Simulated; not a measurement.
Results of a calculation; reference values are marked as such.
Species: Ds. Configuration: [Rn] 5f14 6d9 7s1 (a chosen configuration; the ground configuration is not known).

Level of theory: Dirac Kohn-Sham, PBE, spin-unpolarised, spherical densities, finite nucleus; open shells fill j = l - 1/2 first; Fermi nuclear charge, rms radius 6.05 fm (estimated from 0.836 A^(1/3) + 0.57 fm) (a radial shooting solver on a logarithmic mesh with Libxc functionals).

Energy parts (eV):
total: -1226197.97
kinetic: 1715054.82
electron-nucleus: -3363402.43
Hartree: 440588.48
exchange-correlation: -18438.85

Orbitals (lengths in bohr, moments of r in powers of bohr; r(max) is where P^2 peaks; r(90%) holds 90 % of the orbital's charge):
orbital	occ.	eigenvalue (eV)	<r^2>	r(90%)	r(max)
1s1/2	2	-182191.0	0.0001504	0.0193	0.005544
2s1/2	2	-36678.80	0.002141	0.0673	0.03588
2p1/2	2	-35721.31	0.001388	0.0569	0.02368
2p3/2	4	-25936.93	0.002537	0.0743	0.03533
3s1/2	2	-9767.789	0.01411	0.164	0.1030
3p1/2	2	-9297.675	0.01234	0.156	0.09384
3p3/2	4	-6942.687	0.01831	0.188	0.1165
3d3/2	4	-6200.923	0.01342	0.167	0.08817
3d5/2	6	-5789.077	0.01495	0.175	0.09375
4s1/2	2	-2752.785	0.06356	0.340	0.2282
4p1/2	2	-2523.446	0.06174	0.338	0.2225
4p3/2	4	-1857.796	0.08598	0.396	0.2640
4d3/2	4	-1499.223	0.08191	0.394	0.2501
4d5/2	6	-1389.574	0.08887	0.409	0.2609
4f5/2	6	-918.4241	0.07670	0.393	0.2139
4f7/2	8	-886.4244	0.07977	0.400	0.2185
5s1/2	2	-693.9827	0.2481	0.663	0.4561
5p1/2	2	-592.5775	0.2582	0.680	0.4608
5p3/2	4	-405.2723	0.3571	0.799	0.5397
5d3/2	4	-257.1617	0.4076	0.865	0.5597
5d5/2	6	-230.3537	0.4437	0.903	0.5824
5f5/2	6	-57.7337	0.6487	1.13	0.6348
5f7/2	8	-52.3783	0.6824	1.16	0.6478
6s1/2	2	-116.8651	1.068	1.38	0.9143
6p1/2	2	-81.6396	1.240	1.50	0.9644
6p3/2	4	-45.1879	1.897	1.87	1.165
6d3/2	4	-7.2085	4.006	2.84	1.444
6d5/2	5	-4.8124	4.972	3.20	1.544
7s1/2	1	-7.9831	8.066	3.94	2.230

The highest occupied level is 6d5/2 at -4.812 eV. Summed over all electrons, <r^2> = 80.08 bohr^2, which gives a Langevin (diamagnetic) susceptibility term of -63.4 x 10^-6 cm^3/mol. The electron density at the nucleus is 2.917e+07 e/bohr^3.

Run time: the run behind this needed 0.28 s of wall time on one thread (processor not recorded).
